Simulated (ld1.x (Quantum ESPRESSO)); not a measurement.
# PBEsol ultrasoft dataset for In, scalar-relativistic all-electron reference.

Input for ld1.x (Quantum ESPRESSO) 7.5:

```
&input
   title='In', zed=49., rel=1, dft='PBESOL', iswitch=3,
   config='[Kr] 4d10 4f-2 5s1 5p2',
   nld=4, rlderiv=3.75, eminld=-3.0, emaxld=5.0, deld=0.02
 /
 &inputp
   pseudotype=3, tm=.true., lloc=-1, rcloc=3.15,
   nlcc=.true., new_core_ps=.true., rcore=1.35,
   file_pseudopw='In.UPF', file_wfcaegen='ae.wfc', file_wfcncgen='nc.wfc', file_beta='beta', file_chi='chi', file_wfcusgen='us.wfc'
 /
8
5S  1  0   1.00   0.00  1.75  2.05  0.0
5S  1  0   0.00   2.35  1.75  2.05  0.0
5P  2  1   2.00   0.00  2.35  3.25  0.0
5P  2  1   0.00   3.40  2.35  3.25  0.0
4D  3  2  10.00   0.00  1.40  1.70  0.0
4D  3  2   0.00   1.15  1.40  1.70  0.0
4F  4  3  -2.00   0.10  2.55  3.45  0.0
4F  4  3  -2.00   1.35  2.55  3.45  0.0
 &test
   configts(1)='4d10 5s1 5p2'
 /
```

Command:

```bash
ld1.x < In.in > In.out
```

Output (shortened: banner, matrices, multipoles, cross overlaps and the repeated all-electron block are left out):

```
[... start of the log left out ...]

       r > 1.36 : true rho core
      Core charge pseudized with two Bessel functions
      Integrated core pseudo-charge :  10.33

      Wfc   5S  rcut= 1.747  Using Troullier-Martins method
      Wfc-us  5S rcutus= 2.030  Estimated cut-off energy=    10.58 Ry

      Wfc   5S  rcut= 1.747  Using Troullier-Martins method
      Wfc-us  5S rcutus= 2.030  Estimated cut-off energy=    15.84 Ry

      Wfc   5P  rcut= 2.359  Using Troullier-Martins method
      Wfc-us  5P rcutus= 3.265  Estimated cut-off energy=     7.21 Ry

      Wfc   5P  rcut= 2.359  Using Troullier-Martins method
      Wfc-us  5P rcutus= 3.265  Estimated cut-off energy=     7.75 Ry

      Wfc   4D  rcut= 1.395  Using Troullier-Martins method
      Wfc-us  4D rcutus= 1.704  Estimated cut-off energy=    40.82 Ry

      Wfc   4D  rcut= 1.395  Using Troullier-Martins method
      Wfc-us  4D rcutus= 1.704  Estimated cut-off energy=    70.87 Ry

      Wfc   4F  rcut= 2.543  Using Troullier-Martins method
      Wfc-us  4F rcutus= 3.432  Estimated cut-off energy=    11.88 Ry

      Wfc   4F  rcut= 2.543  Using Troullier-Martins method
      Wfc-us  4F rcutus= 3.432  Estimated cut-off energy=    13.56 Ry
           3        1242        1241   100.30140490406397

 %%%%%%%%%%%%%%%%%%%%%%%%%%%%%%%%%%%%%%%%%%%%%%%%%%%%%%%%%%%%%%%%%%%%%%%%%%%%%%
     Error in routine compute_chi (1):
     n is too large
 %%%%%%%%%%%%%%%%%%%%%%%%%%%%%%%%%%%%%%%%%%%%%%%%%%%%%%%%%%%%%%%%%%%%%%%%%%%%%%

     stopping ...
```

The run stopped because near the origin the numerical χ = (ε − T − V_loc)φ did not join its small-r series within 0.05 bohr.

The run took about 0.54 s on one core of a shared server CPU.
